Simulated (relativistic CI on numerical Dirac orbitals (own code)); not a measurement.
# Mc¹²⁺: sensitivity of the levels to the model

Base calculation: Dirac-Coulomb-Breit CI, orbitals from a KLI potential per configuration, model QED, unscaled Slater integrals.

Configurations in the expansion (outside the closed core [Xe] 4f14 5d10): 5f¹⁴6s²6p⁶6d³, 5f¹⁴6s²6p⁶6d²7s, 5f¹⁴6s²6p⁶6d²6f, 5f¹⁴6s²6p⁵6d⁴, 5f¹⁴6s²6p⁶6d²7p, 5f¹⁴6s²6p⁶6d7s7p, 5f¹⁴6s²6p⁶6d6f7s, 5f¹⁴6s²6p⁶6d²6g, 5f¹⁴6s²6p⁶6d²5g, 5f¹⁴6s²6p⁶6d²7d, 5f¹⁴6s²6p⁵6d³6f, 5f¹⁴6s²6p⁶6d²8s, 5f¹⁴6s²6p⁶6d5g7p, 5f¹⁴6s6p⁶6d⁴, 5f¹⁴6s²6p⁵6d³7s, 5f¹⁴6s²6p⁶6d5g6f, 5f¹⁴6s²6p⁶6d²8p, 5f¹³6s²6p⁶6d⁴, 5f¹³6s²6p⁶6d³5g, 5f¹⁴6s²6p⁶6d²7f, 5f¹⁴6s²6p⁶6d6g7p, 5f¹⁴6s²6p⁶6d²9s, 5f¹³6s²6p⁶6d³7s, 5f¹⁴6s²6p⁶6d7s², 5f¹⁴6s²6p⁶6f7s², 5f¹⁴6s²6p⁶7s²7p, 5f¹⁴6s²6p⁶6g7s², 5f¹⁴6s²6p⁶5g7s², 5f¹⁴6s²6p⁶6d6f², 5f¹⁴6s²6p⁶6f²7s, 5f¹⁴6s²6p⁶6f³, 5f¹⁴6s²6p⁶6f²7p, 5f¹⁴6s²6p⁶6f²6g, 5f¹⁴6s²6p⁶5g6f², 5f¹⁴6s²6p⁶6d5g², 5f¹⁴6s²6p⁶5g²7s, 5f¹⁴6s²6p⁶5g²6f, 5f¹⁴6s²6p⁶5g²7p, 5f¹⁴6s²6p⁶5g²6g, 5f¹⁴6s²6p⁶5g³, 5f¹⁴6s²6p⁶6d5g7s, 5f¹⁴6s²6p⁶5g6f7s, 5f¹⁴6s²6p⁶5g7s7p, 5f¹⁴6s²6p⁶5g6g7s, 5f¹⁴6s²6p⁶6d7p², 5f¹⁴6s²6p⁶7s7p², 5f¹⁴6s²6p⁶6f7p², 5f¹⁴6s²6p⁶7p³, 5f¹⁴6s²6p⁶6g7p², 5f¹⁴6s²6p⁶5g7p², 5f¹⁴6s²6p⁶6d6f7p, 5f¹⁴6s²6p⁶6f7s7p, 5f¹⁴6s²6p⁶6f6g7p, 5f¹⁴6s²6p⁶5g6f7p, 5f¹⁴6s²6p⁶6d6g7s, 5f¹⁴6s²6p⁶6f6g7s, 5f¹⁴6s²6p⁶6g7s7p, 5f¹⁴6s²6p⁶6g²7s, 5f¹⁴6p⁶6d⁵, 5f¹⁴6p⁵6d⁶, 5f¹⁴6s6p⁶6d²7s², 5f¹⁴6s6p⁶6d6f7s², 5f¹⁴6s6p⁶6d7s²7p, 5f¹⁴6s6p⁶6d6g7s², 5f¹⁴6s6p⁶6d5g7s². Double excitations out of closed p, d and f shells are left out; levels of such configurations are missing from the list, as are those of other unlisted configurations, and high levels can miss mixing partners. These lack a partner that the ground configuration has and come out too high: 5f¹⁴6s²6p⁶6d²7d, 5f¹⁴6s²6p⁵6d³6f, 5f¹⁴6s²6p⁶6d²8s, 5f¹⁴6s²6p⁵6d³7s, 5f¹⁴6s²6p⁶6d²8p.

Variants: (1) Breit term removed. Shifts of the energy above 5f¹⁴6s²6p⁶6d³ ⁴F3/2, in cm⁻¹, for the lowest level and the first level of each name with at least 55 % of one term (blank where a level changes its place among those of its configuration and J or its character, or is not in the variant):

```tsv
Level	Base	Δ(1)
5f¹⁴6s²6p⁶6d³ ⁴F3/2	0	0
5f¹⁴6s²6p⁶6d³ ⁴F5/2	43999	+872
5f¹⁴6s²6p⁶6d³ ⁴P1/2	56858	+873
5f¹⁴6s²6p⁶6d³ ⁴F7/2	99044	+1753
5f¹⁴6s²6p⁶6d³ ²P1/2	111391	+1771
5f¹⁴6s²6p⁶6d³ ²H11/2	115311	+1853
5f¹⁴6s²6p⁶6d³ ²F7/2	125207	+1811
5f¹⁴6s²6p⁶6d³ ²D3/2	146288	+1940
5f¹⁴6s²6p⁶6d²7s ⁴F3/2	223966	-123
5f¹⁴6s²6p⁶6d²7s ⁴P1/2	252425	-58
5f¹⁴6s²6p⁶6d²7s ⁴F7/2	275770	+796
5f¹⁴6s²6p⁶6d²7s ⁴P3/2	288196	+745
5f¹⁴6s²6p⁶6d²7s ²G7/2	300569	+893
5f¹⁴6s²6p⁶6d²7s ²P1/2	305843	+878
5f¹⁴6s²6p⁶6d²7s ²F7/2	348863	+1811
5f¹⁴6s²6p⁶6d²7s ²S1/2	376575	+1682
5f¹⁴6s²6p⁶6d²7p ⁴G°7/2	411816	-356
5f¹⁴6s²6p⁶6d7s² ²D3/2	468585	-451
5f¹⁴6s²6p⁶6d²7p ²P°1/2	509774	+574
```

At this charge energies of transitions that change n are usually good to better than 1 %, and those within a shell (Δn = 0) to a few per cent. Terms inside the open d or f shell come out 10 to 20 % too wide with unscaled integrals. Levels and lines within the n = 5 or 6 shells can be off by up to 10 % or somewhat more, and those that change n by about 2 %, since core polarisation is missing.

Ionisation energy from the two ground configurations alone: base 199.097 eV; Breit term removed 199.248 eV.

LS names give the leading component of a level, which can be under half, so a name can repeat, a term be missing and a line seem to break the LS rules.

Of two timed runs behind this, the shorter needed 19 s of wall time and the longer 21 s, on one thread of Arm Neoverse V1. The hosts were shared, so the times are rough.
